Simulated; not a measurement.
Candidate structures and what became of them. [silanone]+. Multiplicity 2 throughout.

Atoms are numbered as in this geometry, which each start damages in one way:

```xyz
4

Si    -0.0070     0.0399     0.0001
O     -0.2618     1.5221    -0.0003
H     -1.0430    -0.9839    -0.0140
H      1.3118    -0.5782     0.0143
```
Charge +1, spin multiplicity 2.

A. bond Si1-H3 stretched by 1.4 A
B. positions of Si1 and O2 exchanged
C. all coordinates scaled by 0.88
D. all coordinates scaled by 1.25
E. bond Si1-O2 stretched by 0.9 A

Question: Pick the start whose final structure lies lowest (frozen-core CCSD(T)/def2-TZVP, unrestricted as run).

Answer: B (final structure: lost Si–H; formed O–H (bonds: 1 H–O, 1 H–Si, 1 O–Si); Cs).

|  | first stationary point | final structure | point group | ΔE (kcal/mol) |
|---|---|---|---|---|
| A | minimum | same bonds | C2v | 41.4 |
| B | minimum | lost Si–H; formed O–H (bonds: 1 H–O, 1 H–Si, 1 O–Si) | Cs | 0.0 |
| C | minimum | same bonds | C2v | 41.4 |
| D | minimum | same bonds | C2v | 41.4 |
| E | minimum | same bonds | C2v | 41.4 |

ΔE is the electronic energy of the final structure above the lowest one found. Bonds are judged by distance (1.2 times the sum of covalent radii, 1.32 for bridging hydrogen, 1.5 where pieces are held stiffly; atoms across a flat four-ring of two O, N, S or halogen bridges, and doubly bridged s-block atoms, are not joined). A few starts can't show that the lowest structure is among them.
